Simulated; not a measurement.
Reactions of GeH6OSSi, SMILES `O[SiH2][S][GeH3]`.

Gas-phase electronic energies from the program, PBE0-D4/def2-TZVP geometries. CCSD(T)/CBS is the MP2 limit (def2-TZVPP, def2-QZVPP) plus CCSD(T) − MP2 in def2-TZVPP, frozen cores. This one scheme is used for every species. For Ge outer-core shells are correlated without core-valence functions, which leaves a few kJ/mol of doubt a bond. Scalar relativity is left out up to krypton. One conformer a species, not always the lowest.

Q: Order these by ΔE at CCSD(T)/CBS, lowest first. (An estimate is asked.)
A. `O[SiH2][S][GeH3]` + CH₃SH → `CS[SiH2]O` + `[SH][GeH3]`
B. `O[SiH2][S][GeH3]` + `CC(=N)O` → `CC(=N)O[SiH2]O` + `[SH][GeH3]`
C. `O[SiH2][S][GeH3]` + NH₃ → `[NH2][GeH3]` + `O[SiH2]S`
D. `O[SiH2][S][GeH3]` + `O[SiH](Cl)Cl` → `O[SiH2]O[SiH](Cl)Cl` + `[SH][GeH3]`
E. `O[SiH2][S][GeH3]` + `CO[SiH3]` → `CO[SiH2][SiH2]O` + `[SH][GeH3]`
F. `O[SiH2][S][GeH3]` + `F[SiH](F)S` → `F[SiH](F)[S][GeH3]` + `O[SiH2]S`
G. `O[SiH2][S][GeH3]` + dichlorosilane → `O[SiH2][SiH](Cl)Cl` + `[SH][GeH3]`

A: D (-13.3 kcal/mol), B (-9.6 kcal/mol), F (-1.4 kcal/mol), A (+1.2 kcal/mol), C (+12.7 kcal/mol), G (+19.5 kcal/mol), E (+21.7 kcal/mol).

Largest T1 diagnostic: 0.013, for `CC(=N)O[SiH2]O`.

Wall-clock times of runs on species here: PBE0-D4/def2-TZVP vibrational analysis (11 runs), 7.5 s to 3 min each. They ran on 2 to 4 threads of various AMD EPYC, Arm Neoverse and Intel Xeon processors (where recorded). Some shared hosts; development build.
